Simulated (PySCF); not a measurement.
A GIAO shielding run with PySCF 2.14 (density fitting, non-relativistic, gas phase) on `CC#C[Si@@H](C#N)CF`, C5H6FNSi:

```
$ OMP_NUM_THREADS=1 python probes_run.py task.json out

{"job": {"kind": "nmr", "xc": "PBE0", "basis": "pcSseg-1"}, "charge": 0, "multiplicity": 1}
C      3.116257    -0.482311     0.181572
C      1.723146    -0.113201     0.191619
C      0.557980     0.201658     0.192618
Si    -1.226611     0.638412     0.219632
C     -1.483181     2.007815    -1.032261
N     -1.637152     2.851753    -1.790782
C     -2.278494    -0.819978    -0.461445
F     -2.230425    -1.893149     0.406245
H      3.343885    -1.047425    -0.721888
H      3.738610     0.411847     0.207050
H      3.341766    -1.098712     1.051407
H     -1.716344     1.086760     1.524187
H     -3.335506    -0.558503    -0.568980
H     -1.914608    -1.185438    -1.426119
```

Hardware: 1 thread of an Arm Neoverse N1, shared host. The job also computes population analyses, field gradients.

Question: How large is the calculation?

Answer: 66 electrons, 173 basis functions and 913 auxiliary functions.

Question: How long does it take, and how much memory does it need?

Answer: 39 s of wall time, with 15 SCF cycles and 5 response iterations; peak memory 0.77 GiB. Times on a shared host scatter by some tens of per cent.
